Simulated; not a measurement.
The gradient vanishes at this geometry of Ti(OH)3 (point group Cs).

```xyz
7

Ti     0.4590     0.0522    -0.0841
O      2.0084    -0.4092    -0.9150
H      2.8260    -0.6593    -1.3582
O     -0.6747    -0.2330     1.5575
H     -1.4443    -0.8343     1.4926
O     -1.1677     1.2374    -0.1875
H     -2.0068     0.8462    -0.5052
```
Charge 0, spin multiplicity 4.

Q: Minimum or saddle, according to PBE/def2-TZVP, unrestricted?

A: Minimum. Harmonic wavenumbers (cm⁻¹): 70, 90, 214, 298, 316, 346, 412, 427, 497, 508, 546, 715, 3623, 3633, 3844. At this level the state lies 399.8 kJ/mol above the end found at multiplicity 2. At this point <S²> = 3.76.
